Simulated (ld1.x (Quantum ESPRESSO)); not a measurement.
## Logarithmic derivatives: rhenium, TM

| Quantity | Value |
| --- | --- |
| Element | Re (Z = 75) |
| Generator | ld1.x (Quantum ESPRESSO) 7.5 |
| Type | norm-conserving Troullier–Martins (Kleinman–Bylander form) |
| Functional | LDA (PZ) |
| Relativity | fully relativistic |
| Frozen core | [Xe] 4f14 |
| Valence charge | 7 |
| Reference configuration | 5d5 6s1.5 6p0 (charge +0.5) |
| Partial waves | 6p (bound, empty): rc 3.10 bohr; 5d (bound): rc 2.65 bohr; 6s (bound): rc 2.05 bohr |
| Local potential | the s channel |
| Core correction | a·sin(br)/r model core inside 1.15 bohr |

Open shells are filled in proportion to 2j + 1 (rel_dist='average').

The phase is arctan(r·u′/u) with u = r·R(r), unwrapped; energies in Ry, scanned from -3 to 5 Ry. A pole is an energy at which the radial function vanishes at the test radius. The pseudo phase is shifted by a multiple of π to meet the all-electron one at the reference energy, and phase errors are pseudo minus all-electron; the curves can meet again beyond the range given. Levels narrower than the energy grid can be missing from the lists of poles.

| channel | radius (bohr) | reference energy (Ry) | poles, all-electron | poles, pseudo | unbroken range about the reference energy with phases within 0.05 rad | phase error 1 Ry above the reference energy (rad) |
| --- | --- | --- | --- | --- | --- | --- |
| s | 3.37 | -0.70 | 0.08 | 0.05, 2.47 | below 0.9 | -0.013 |
| p1/2 | 3.37 | -0.35 | 0.90 | 0.86 | below 2.2 | -0.005 |
| p3/2 | 3.37 | -0.29 | 1.23 | 1.12 | below 1.9 | -0.013 |
| d3/2 | 3.37 | -0.72 | -0.58, 2.98 | -0.58, 3.44 | below 0.5 | +0.021 |
| d5/2 | 3.37 | -0.65 | -0.49, 3.08 | -0.49, 3.52 | below 0.6 | +0.020 |

Phases in the d3/2 channel:

```json
{"E (Ry)": "-3.00", "all-electron": "1.390", "pseudo": "1.390"}
{"E (Ry)": "-2.52", "all-electron": "1.370", "pseudo": "1.370"}
{"E (Ry)": "-2.04", "all-electron": "1.341", "pseudo": "1.341"}
{"E (Ry)": "-1.56", "all-electron": "1.290", "pseudo": "1.290"}
{"E (Ry)": "-1.08", "all-electron": "1.123", "pseudo": "1.126"}
{"E (Ry)": "-0.60", "all-electron": "-1.542", "pseudo": "-1.541"}
{"E (Ry)": "-0.12", "all-electron": "-1.823", "pseudo": "-1.817"}
{"E (Ry)": "0.36", "all-electron": "-2.028", "pseudo": "-2.001"}
{"E (Ry)": "0.84", "all-electron": "-2.660", "pseudo": "-2.485"}
{"E (Ry)": "1.32", "all-electron": "-4.063", "pseudo": "-3.839"}
{"E (Ry)": "1.80", "all-electron": "-4.474", "pseudo": "-4.393"}
{"E (Ry)": "2.28", "all-electron": "-4.612", "pseudo": "-4.561"}
{"E (Ry)": "2.76", "all-electron": "-4.686", "pseudo": "-4.643"}
{"E (Ry)": "3.24", "all-electron": "-4.739", "pseudo": "-4.695"}
{"E (Ry)": "3.72", "all-electron": "-4.789", "pseudo": "-4.735"}
{"E (Ry)": "4.20", "all-electron": "-4.847", "pseudo": "-4.771"}
{"E (Ry)": "4.68", "all-electron": "-4.939", "pseudo": "-4.810"}
```

Timing: the run behind this took 2.2 s on one thread (processor not recorded).
